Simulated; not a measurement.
The numbers below are computed, except where a source is named.
Rn15+, 71 electrons, occupied as [Xe] 4f14 5d3. Level of theory: scalar-relativistic Kohn-Sham, OLYP, spin-polarised, spherical densities, finite nucleus; open shells are filled with parallel spins first (spin-orbit coupling, left out, can overturn this in heavy ions); Fermi nuclear charge, rms radius 5.6915 fm (a radial shooting solver on a logarithmic mesh with Libxc functionals).

Local quantities along the radius. ELF = 1/(1 + alpha^2) is the electron localisation function; alpha = (tau - tau_W)/tau_unif compares the Pauli kinetic energy density with that of the uniform gas (summed over spins). tau is taken from the large components.

```
   r/bohr * ELF (the largest magnitude, 0.999, reaches the edge; | marks zero)
 0.001319 |                                                      *
 0.001717 |                                                      *
 0.002254 |                                                      *
 0.002958 |                                                      *
 0.003883 |                                                      *
 0.005097 |                                                      *
  0.00669 |                                                     *
 0.008711 |                                                   *
  0.01143 |                                             *
  0.01501 |                              *
   0.0197 |                  *
  0.02586 |                     *
  0.03394 |                                 *
   0.0442 |                                        *
  0.05801 |                                  *
  0.07614 |                   *
  0.09995 |                        *
   0.1312 |                                     *
   0.1722 |                               *
    0.226 |               *
   0.2943 |                               *
   0.3863 |                                      *
   0.5071 |                        *
   0.6656 |                    *
   0.8736 |                                     *
    1.147 |                               *
    1.493 |       *
     1.96 *
    2.572 *
```

On this mesh the ELF has minima near r = 0.023, 0.087, 0.23, 0.58 bohr, which separate the shells, and maxima near 0.044 (0.74), 0.13 (0.70), 0.39 (0.71), 1.0 (0.69).

Self-consistent cycle (total energy in hartree, residual of the potential): 1: -23334.25495, 6e+01; 2: -23437.03729, 4e+01; 3: -23482.21062, 2e+00; 4: -23483.07816, 2e+00; 5: -23483.01062, 5e-02; 6: -23483.01216, 2e-02; 7: -23483.01242, 6e-04; 8: -23483.01247, 4e-04; 9: -23483.01248, 1e-04; 10: -23483.01248, 6e-05; 11: -23483.01248, 1e-05; 12: -23483.01248, 2e-06; 13: -23483.01248, 3e-08; 14: -23483.01248, 1e-08.

The run behind this took 0.25 s (wall time) on one thread of Arm Neoverse V2. The host was shared with other jobs, which can slow a run.
